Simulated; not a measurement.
Results of a calculation; reference values are marked as such.
The bismuth ion Bi3+, configuration [Hg].

Code: a radial shooting solver on a logarithmic mesh with Libxc functionals. Model: scalar-relativistic Kohn-Sham, LDA (Slater exchange, Perdew-Wang correlation), spin-polarised, spherical densities, finite nucleus; Fermi nuclear charge, rms radius 5.5211 fm.

Energy parts (eV):
part                       energy
total                  -585346.65
kinetic                 663241.71
electron-nucleus      -1460696.97
Hartree                 222510.68
exchange-correlation    -10402.07

Orbitals (lengths in bohr, moments of r in powers of bohr; <r^-3> diverges for s and p1/2; r(90%) holds 90 % of the orbital's charge):
orbital,occ.,eigenvalue (eV),<r^-3>,r(90%)
1s,2,-90575.20,-,0.0290
2s,2,-16300.15,-,0.104
2p,6,-13959.80,31000,0.0989
3s,2,-3955.895,-,0.252
3p,6,-3286.910,7224,0.260
3d,10,-2612.078,871.1,0.244
4s,2,-928.9096,-,0.541
4p,6,-709.5320,1792,0.583
4d,10,-458.1896,191.6,0.629
4f,14,-181.2245,39.39,0.698
5s,2,-186.0396,-,1.18
5p,6,-124.0832,346.7,1.36
5d,10,-55.0478,24.84,1.83
6s,2,-40.4572,-,2.87

The highest occupied level is 6s at -40.457 eV. The density falls to 0.001 e/bohr^3 at r = 3.45 bohr.

Run time: the run behind this needed 0.26 s (wall time) on one thread (processor not recorded).
